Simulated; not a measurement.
Reactions of `BO[SiH2][GeH2][F]`.

Gas-phase electronic energies from the program, PBE0-D4/def2-TZVP geometries. CBS: MP2 limit from def2 TZ/QZ plus the TZ coupled-cluster correction, frozen cores. This one scheme is used for every species. DFT in def2-TZVPP. For As, Br, Ga, Ge outer-core shells are correlated without core-valence functions, which leaves a few kJ/mol of doubt a bond. Scalar relativity is left out up to krypton. Each species was taken in one conformer, which may not be the lowest. Close contacts that the SMILES don't draw, and that count in the energies: H···B 1.36 Å in `B[As](C)[SiH3]`.

```json
{"reaction": "`BO[SiH2][GeH2][F]` + `C#CC` → `BCC#C` + `O[SiH2][GeH2][F]`", "PBE-D4 (eV)": "1.35", "r2SCAN-D4 (eV)": "1.38", "MP2/CBS(def2) (eV)": "1.39", "B2PLYP (eV)": "1.45", "CCSD(T)/CBS(def2) (eV)": "1.40"}
{"reaction": "`BO[SiH2][GeH2][F]` + HCl → `[F][GeH2][Cl]` + `BO[SiH3]`", "PBE-D4 (eV)": "-0.63", "r2SCAN-D4 (eV)": "-0.76", "MP2/CBS(def2) (eV)": "-0.82", "B2PLYP (eV)": "-0.81", "CCSD(T)/CBS(def2) (eV)": "-0.74"}
{"reaction": "`BO[SiH2][GeH2][F]` + `[SiH3]Cl` → `[F][GeH2][SiH2]Cl` + `BO[SiH3]`", "PBE-D4 (eV)": "-0.02", "r2SCAN-D4 (eV)": "-0.02", "MP2/CBS(def2) (eV)": "-0.03", "B2PLYP (eV)": "-0.02", "CCSD(T)/CBS(def2) (eV)": "-0.02"}
{"reaction": "`BO[SiH2][GeH2][F]` + `CC(F)Br` → `BCC(F)Br` + `O[SiH2][GeH2][F]`", "PBE-D4 (eV)": "1.34", "r2SCAN-D4 (eV)": "1.37", "MP2/CBS(def2) (eV)": "1.38", "B2PLYP (eV)": "1.45", "CCSD(T)/CBS(def2) (eV)": "1.39"}
{"reaction": "`BO[SiH2][GeH2][F]` + H₂S → `[F][GeH2][SH]` + `BO[SiH3]`", "PBE-D4 (eV)": "-0.42", "r2SCAN-D4 (eV)": "-0.50", "MP2/CBS(def2) (eV)": "-0.58", "B2PLYP (eV)": "-0.54", "CCSD(T)/CBS(def2) (eV)": "-0.50"}
{"reaction": "`BO[SiH2][GeH2][F]` + `CB(N)N` → `BNB(C)N` + `O[SiH2][GeH2][F]`", "PBE-D4 (eV)": "-0.04", "r2SCAN-D4 (eV)": "-0.01", "MP2/CBS(def2) (eV)": "0.01", "B2PLYP (eV)": "0.05", "CCSD(T)/CBS(def2) (eV)": "0.01"}
{"reaction": "`BO[SiH2][GeH2][F]` + `C[AsH][SiH3]` → `B[As](C)[SiH3]` + `O[SiH2][GeH2][F]`", "PBE-D4 (eV)": "0.64", "r2SCAN-D4 (eV)": "0.78", "MP2/CBS(def2) (eV)": "0.80", "B2PLYP (eV)": "1.10", "CCSD(T)/CBS(def2) (eV)": "0.93"}
{"reaction": "`BO[SiH2][GeH2][F]` + `[CH3][GaH][NH2]` → `[CH3][GaH][GeH2][F]` + `BO[SiH2]N`", "PBE-D4 (eV)": "-0.44", "r2SCAN-D4 (eV)": "-0.47", "MP2/CBS(def2) (eV)": "-0.45", "B2PLYP (eV)": "-0.48", "CCSD(T)/CBS(def2) (eV)": "-0.44"}
{"reaction": "`BO[SiH2][GeH2][F]` + `BBr` → `[BH2][GeH2][F]` + `BO[SiH2]Br`", "PBE-D4 (eV)": "0.16", "r2SCAN-D4 (eV)": "0.07", "MP2/CBS(def2) (eV)": "-0.01", "B2PLYP (eV)": "0.06", "CCSD(T)/CBS(def2) (eV)": "0.02"}
{"reaction": "`BO[SiH2][GeH2][F]` + `BO` → `B[O][GeH2][F]` + `BO[SiH3]`", "PBE-D4 (eV)": "-0.14", "r2SCAN-D4 (eV)": "-0.30", "MP2/CBS(def2) (eV)": "-0.40", "B2PLYP (eV)": "-0.39", "CCSD(T)/CBS(def2) (eV)": "-0.35"}
```

Largest T1 diagnostic: 0.014, for `BO`.

Wall-clock times of runs on species here (2 to 13 atoms): PBE-D4/def2-TZVPP single point (25 runs), 0.2 to 3.6 s each on 2 to 4 threads; PBE0-D4/def2-TZVPP single point (25 runs), 0.2 to 4.6 s each on 2 to 4 threads; r2SCAN-D4/def2-TZVPP single point (25 runs), 0.45 to 6.5 s each on 2 to 4 threads; PBE0-D4/def2-TZVP relaxation (25 runs), 0.6 s to 2.6 min each on 2 to 4 threads; CCSD(T)/def2-TZVPP single point (25 runs), 0.25 s to 6.1 min each on 2 to 4 threads, plus one NVIDIA H100 GPU for one of the runs; PBE0-D4/def2-TZVP vibrational analysis (20 runs), 1.5 s to 2.9 min each on 2 to 4 threads. They ran on various AMD EPYC, Arm Neoverse and Intel Xeon processors (where recorded). Some hosts and some GPUs were shared with other jobs. The program was a development build.
